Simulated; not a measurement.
Relaxation of [AlF4]− (intended: SMILES [F][Al-]([F])([F])[F]; every atom displaced at random, sigma 0.20 A). Method: PBE0/def2-TZVPD, restricted.

Input:
```yaml
crystal:
  periodic: [false, false, false]
  atoms:
    - { symbol: Al, position_ang: [0.0124, -0.1753, -0.1269] }
    - { symbol: F, position_ang: [1.7553, -0.4055, 0.003] }
    - { symbol: F, position_ang: [-0.33, 0.9838, 1.5351] }
    - { symbol: F, position_ang: [-0.3585, 1.005, -1.0945] }
    - { symbol: F, position_ang: [-1.0793, -1.408, -0.3168] }
basis:
  gaussian: { orbitals: def2-TZVPD }
hamiltonian:
  xc: pbe0
total_charge: -1
magnetization:
  spin_polarized: false
relax:
  f_tol: 0.004
  max_steps: 150
  escape_saddle: false
```

Output:

```
[...]
integrals: 0.12 GiB planned
1082 factors; their error is unknown
mean field: 1.07 GiB planned
mean field evaluation 1: about -17464.7847 eV, gradient 2.6e1 eV
mean field evaluation 2: about -17463.4519 eV, gradient 4.3e1 eV
mean field evaluation 4: about -17465.8756 eV, gradient 2.1e0 eV
mean field evaluation 8: about -17465.9272 eV, gradient 4.1e-2 eV
mean field -17465.92715430 eV, -641.8609840900 hartree, gradient 5.7e-5 eV, S^2 0.000000; 0 other end points of the search recorded, 0 dependent functions left out
the calculation of the forces begins
reference -17465.92719642 eV, -641.8609856377 hartree; 25, 25 occupied and 178, 178 virtual orbitals, 1082 factors
relax step   1: F+E_penalty+E_count = -17465.92715430 eV  Δ(F+E_penalty+E_count) = +0.000e0 eV  max|allowed force component| = 4.938e0 eV/Å  Δτ_max = 0.0000 Å  (25 SCF iters, accepted)
these checks for a lower state are left out or cut short: starts, cluster_reference, orbital_swaps, neighbouring_geometries, increment
integrals: 0.12 GiB planned
1082 factors; their error is unknown
mean field: 1.07 GiB planned
mean field evaluation 16: about -17466.8288 eV, gradient 6.0e-1 eV
mean field -17466.87712905 eV, -641.8958950181 hartree, gradient 4.8e-6 eV, S^2 0.000000; 0 other end points of the search recorded, 0 dependent functions left out
the calculation of the forces begins
reference -17466.87717154 eV, -641.8958965796 hartree; 25, 25 occupied and 178, 178 virtual orbitals, 1082 factors
relax step   2: F+E_penalty+E_count = -17466.87712905 eV  Δ(F+E_penalty+E_count) = -9.500e-1 eV  max|allowed force component| = 3.240e0 eV/Å  Δτ_max = 0.1799 Å  (33 SCF iters, accepted)
these checks for a lower state are left out or cut short: starts, cluster_reference, orbital_swaps, neighbouring_geometries, increment
integrals: 0.12 GiB planned
1082 factors; their error is unknown
mean field: 1.08 GiB planned
mean field -17467.29253518 eV, -641.9111609116 hartree, gradient 1.7e-5 eV, S^2 0.000000; 0 other end points of the search recorded, 0 dependent functions left out
the calculation of the forces begins
reference -17467.29257795 eV, -641.9111624834 hartree; 25, 25 occupied and 178, 178 virtual orbitals, 1082 factors
relax step   3: F+E_penalty+E_count = -17467.29253518 eV  Δ(F+E_penalty+E_count) = -4.154e-1 eV  max|allowed force component| = 1.817e-1 eV/Å  Δτ_max = 0.1350 Å  (28 SCF iters, accepted)
these checks for a lower state are left out or cut short: starts, cluster_reference, orbital_swaps, neighbouring_geometries, increment
integrals: 0.12 GiB planned
1082 factors; their error is unknown
mean field: 1.08 GiB planned
mean field evaluation 32: about -17467.2969 eV, gradient 7.9e-2 eV
mean field -17467.29689433 eV, -641.9113211076 hartree, gradient 2.5e-5 eV, S^2 0.000000; 0 other end points of the search recorded, 0 dependent functions left out
the calculation of the forces begins
reference -17467.29693715 eV, -641.9113226813 hartree; 25, 25 occupied and 178, 178 virtual orbitals, 1082 factors
relax step   4: F+E_penalty+E_count = -17467.29689433 eV  Δ(F+E_penalty+E_count) = -4.359e-3 eV  max|allowed force component| = 1.115e-2 eV/Å  Δτ_max = 0.0204 Å  (27 SCF iters, accepted)
these checks for a lower state are left out or cut short: starts, cluster_reference, orbital_swaps, neighbouring_geometries, increment
integrals: 0.12 GiB planned
1082 factors; their error is unknown
mean field: 1.08 GiB planned
mean field -17467.29690383 eV, -641.9113214567 hartree, gradient 4.5e-5 eV, S^2 0.000000; 0 other end points of the search recorded, 0 dependent functions left out
the calculation of the forces begins
reference -17467.29694665 eV, -641.9113230303 hartree; 25, 25 occupied and 178, 178 virtual orbitals, 1082 factors
relax step   5: F+E_penalty+E_count = -17467.29690383 eV  Δ(F+E_penalty+E_count) = -9.500e-6 eV  max|allowed force component| = 1.373e-4 eV/Å  Δτ_max = 0.0007 Å  (19 SCF iters, accepted)
integrals: 0.12 GiB planned
1082 factors; their error is unknown
mean field: 1.08 GiB planned
mean field -17467.29690383 eV, -641.9113214567 hartree, gradient 4.5e-5 eV, S^2 0.000000; 1 other end points of the search recorded, 0 dependent functions left out
the calculation of the forces begins
reference -17467.29694665 eV, -641.9113230303 hartree; 25, 25 occupied and 178, 178 virtual orbitals, 1082 factors
Total energy: -17467.29694665 eV, -641.9113230303 hartree
Atom 0 at    -0.000023     0.000008    -0.000026 Å, force     0.000050    -0.000137     0.000091 eV/Å
Atom 1 at     1.626586    -0.454846    -0.021619 Å, force    -0.000077     0.000022    -0.000091 eV/Å
Atom 2 at    -0.350707     0.767070     1.463485 Å, force    -0.000074     0.000007    -0.000058 eV/Å
Atom 3 at    -0.305214     1.060474    -1.278875 Å, force     0.000054     0.000067    -0.000000 eV/Å
Atom 4 at    -0.970742    -1.372706    -0.163065 Å, force     0.000046     0.000041     0.000058 eV/Å
Dipole moment:    -0.000007     0.000019    -0.000017 e Å
```

Vibrations at the relaxed geometry, end of the output:

```
integrals: 0.12 GiB planned
1082 factors; their error is unknown
mean field: 1.08 GiB planned
mean field -17467.29692525 eV, -641.9113222438 hartree, gradient 1.1e-6 eV, S^2 0.000000; 0 other end points of the search recorded, 0 dependent functions left out
the calculation of the forces begins
reference -17467.29696823 eV, -641.9113238232 hartree; 25, 25 occupied and 178, 178 virtual orbitals, 1082 factors
Total energy: -17467.29697506 eV, -641.9113240745 hartree
Atom 0 at    -0.000023     0.000008    -0.000026 Å, force     0.000038    -0.000195     0.000260 eV/Å
Atom 1 at     1.626586    -0.454846    -0.021619 Å, force    -0.000295     0.000095    -0.000123 eV/Å
Atom 2 at    -0.350707     0.767070     1.463485 Å, force    -0.000040    -0.000156    -0.000393 eV/Å
Atom 3 at    -0.305214     1.060474    -1.278875 Å, force     0.000103    -0.000018     0.000142 eV/Å
Atom 4 at    -0.970742    -1.372706    -0.163065 Å, force     0.000193     0.000274     0.000114 eV/Å
Dipole moment:    -0.000006     0.000019    -0.000017 e Å
Vibrations: 195.49 195.51 300.44 300.44 300.44 614.17 783.35 783.36 783.38 cm⁻¹, zero-point energy 0.263874 eV
```

Outcome: the intended bonds are there; minimum. Bonds are judged by distance (1.2 times the sum of covalent radii, 1.32 for bridging hydrogen, 1.5 where pieces are held stiffly; atoms across a flat four-ring of two O, N, S or halogen bridges, and doubly bridged s-block atoms, are not joined).
